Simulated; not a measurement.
Reaction (redistribution): `B[SiH2]CS[SiH3]` + `CO[SiH](N)F` → `B[SiH2][SiH](N)F` + `COCS[SiH3]`

Isolated molecules relaxed with PBE0-D4/def2-TZVP; ΔE leaves out vibrations. CCSD(T)/CBS is the MP2 limit (def2-TZVPP, def2-QZVPP) plus CCSD(T) − MP2 in def2-TZVPP, frozen cores. Functionals use def2-TZVPP. B3LYP here is the variant with VWN-RPA as its local correlation; programs differ in this. Each species was taken in one conformer, which may not be the lowest.

CCSD(T)/CBS gives +40.4 kcal/mol.

Question: Another level gave +31.6 kcal/mol. Which?
A. CCSD/def2-TZVPP
B. PBE/def2-TZVPP
C. B3LYP-D4/def2-TZVPP
D. SCS-MP2/def2-TZVPP

Answer: B. PBE 31.6, B3LYP-D4 37.6, CCSD/def2-TZVPP 41.0, SCS-MP2/def2-TZVPP 42.3 kcal/mol.

Largest T1 diagnostic among the species: 0.014.

From PBE to PBE0 (25 % exact exchange), in def2-TZVPP and without D4, ΔE moves by +3.8 kcal/mol. In def2-TZVPP, CCSD(T) changes the Hartree–Fock value by −5.8 kcal/mol (the triples alone add −1.4 kcal/mol) and MP2 changes it by −3.3 kcal/mol.

CCSD(T)/CBS has its own doubt, a few kJ/mol and more with outer-core shells, so smaller differences from it don't rank the levels.

Wall times of runs on species here (11 to 14 atoms): PBE0-D4/def2-TZVPP single point (4 runs), 1.5 to 5.5 s each; PBE0-D4/def2-TZVP vibrational analysis (3 runs), 87 s to 4.3 min each. They ran on 4 threads of various AMD EPYC, Arm Neoverse and Intel Xeon processors (where recorded). Some hosts were shared, and the program was a development build.
